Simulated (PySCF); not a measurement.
Input for PySCF:
```python
from pyscf import gto, scf, dft

mol = gto.M(
    atom='''
B     0.00000000    0.00000000    0.00000000
''',
    basis='6-311++g**',
    charge=1,
    verbose=5,
)

mf = dft.RKS(mol)
mf.xc = 'pbe0'
mf = mf.density_fit(auxbasis='def2-universal-jkfit')
mf.kernel()
```

**Question.** What does this run give for the number of basis functions, total energy, HOMO-LUMO gap?

**Answer.** 
| Property | Value |
|---|---|
| number of basis functions | 22 |
| total energy | -24.2994 Eh |
| HOMO-LUMO gap | 8.83 eV |
